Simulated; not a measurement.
`C[B@H-]1[SH+][B@@H-](C)[SH+]1`. Charge 0, multiplicity 1.

```csv
atom,x (Å),y (Å),z (Å)
C1,-1.453,-2.074,-0.463
B2,-1.157,-0.739,0.331
S3,0.683,-0.651,1.099
B4,0.571,1.222,0.418
C5,1.892,1.721,-0.294
S6,-0.936,0.861,-0.805
H7,-1.505,-2.926,0.222
H8,-0.696,-2.312,-1.217
H9,-2.419,-2.014,-0.975
H10,-1.915,-0.394,1.196
H11,0.392,-0.452,2.394
H12,0.095,1.886,1.298
H13,2.699,1.844,0.435
H14,1.733,2.697,-0.765
H15,2.257,1.038,-1.068
H16,-0.240,0.292,-1.808
```

Task: What are the harmonic wavenumbers in cm⁻¹ at PBE0-D4/def2-TZVP (finite differences of forces, unscaled)? (An estimate is asked.)

Result: the program gave: 45, 194, 215, 225, 237, 255, 263, 305, 466, 469, 510, 520, 671, 681, 693, 725, 841, 843, 870, 891, 973, 1009, 1019, 1034, 1080, 1102, 1332, 1332, 1460, 1461, 1464, 1465, 2565, 2570, 2671, 2716, 3029, 3030, 3100, 3101, 3105, 3106.

Task: Is this a minimum?

Result: Yes, all 42 modes are real.

Task: Give the ideal-gas thermochemistry at 298.15 K and 1 bar (rigid rotor, harmonic oscillator; point group Cs, symmetry number 1).

Result: Zero-point energy 320.9 kJ/mol; H(298) − E = 347.1 kJ/mol; entropy 382.6 J/(mol·K), of which translation 168.5, rotation 118.1, vibration 96.0; G(298) − E = 233.0 kJ/mol. Modes under 100 cm⁻¹ are hindered rotations or soft bends, so the harmonic entropy is rough.

Task: And at 400, 500, 600, 800 and 1000 K?

Result: 
```
T (K)  H − E (kJ/mol)  S (J/mol/K)  G − E (kJ/mol)
  400           364.1        431.5           191.5
  500           384.0        475.6           146.1
  600           406.2        516.2            96.5
  800           456.4        588.1           -14.1
 1000           512.4        650.4          -138.1
```

Wall times of runs on this molecule (16 atoms): PBE0-D4/def2-TZVP relaxation, 1.9 min; PBE0-D4/def2-TZVP vibrational analysis, 7.6 min. They ran on 4 threads of Arm Neoverse V2. The hosts were shared, so the times are rough. The program was a development build.
